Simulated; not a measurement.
Saddle point of CH7BFNSi, singlet (CH₇BFNSi ([CH3][NH][B]([F])[SiH3]) → CH₅BFNSi ([CH3][N]1[SiH2][B]1[F]) + H₂; bonds formed: Si2–N3, H5–H7; bonds broken: Si2–H7, N3–H5), PBE0-D4/def2-TZVP structure:

```xyz
12
angstrom
B 0.3731 -0.0111 1.2387
Si 1.2470 1.2923 0.0625
N -0.2256 -0.4150 0.0877
C -1.1212 -1.5150 -0.1774
H -0.2147 1.0636 -0.9303
F 0.3606 -0.4138 2.5131
H 0.0124 1.8234 -1.1768
H 1.4365 2.7826 0.1221
H 2.2341 0.8396 -0.9484
H -2.0434 -1.1601 -0.6505
H -0.6591 -2.2256 -0.8710
H -1.4000 -2.0608 0.7301
```

Energies are electronic, without zero-point energy. Barriers and step energies count from the start structure reached by relaxing down the imaginary mode; all methods use the PBE0-D4 structures, on which another method's saddle can fall below an end. Program: an electronic-structure code. Basis: def2-TZVPP, with def2-QZVPP for the basis limit. Cores are frozen in the correlated methods. B3LYP uses VWN-RPA correlation. Extrapolation: Hartree–Fock as exp(−7.88 √X), correlation as X^−2.97.

```tsv
method	barrier (kcal/mol)	step energy (kcal/mol)
SPW92	72.97	41.32
PBE-D4	74.03	37.44
BLYP-D4	76.41	37.12
r2SCAN-D4	79.15	38.89
B97M-V	81.02	38.34
PBE0-D4	?	40.22
B3LYP-D4	81.29	39.63
r2SCAN0-D4	82.95	40.73
BHLYP-D4	?	43.04
CAM-B3LYP-D4	84.74	41.70
wB97X-V	84.68	41.17
wB97M-V	81.82	39.35
B2PLYP	81.83	39.47
PBE-QIDH	82.85	40.79
RPA on PBE	82.13	39.01
HF	?	45.59
MP2	80.02	37.45
CCSD	86.31	41.30
CCSD(T)	83.00	39.89
```

Question: Fill in the withheld barriers. (An estimate is asked for; the value comes from the calculation.)

Answer: Computed: BHLYP-D4 88.21; PBE0-D4 80.08; HF 99.19 kcal/mol. Each is the energy of the saddle less that of the start structure, by the same method.

For comparison, the barrier by CCSD(T) at an estimated basis limit (MP2 extrapolated from triple and quadruple zeta, plus CCSD(T) − MP2 in triple zeta) is 82.32 kcal/mol.

The T1 diagnostic stays at or below 0.015.

Labels in which every atom is bracketed show which atoms are joined, not bond orders.

For scale, one of the runs: CCSD(T)/def2-TZVPP, 264 basis functions, launched by `dft run in.yaml --threads 8 --pin off --events-out ev --progress --plain --max-ram 19148MiB`. Hardware: 8 CPU threads of an Intel Xeon Platinum 8259CL, shared host. Wall time 96 s; peak host memory 6.6 GiB.
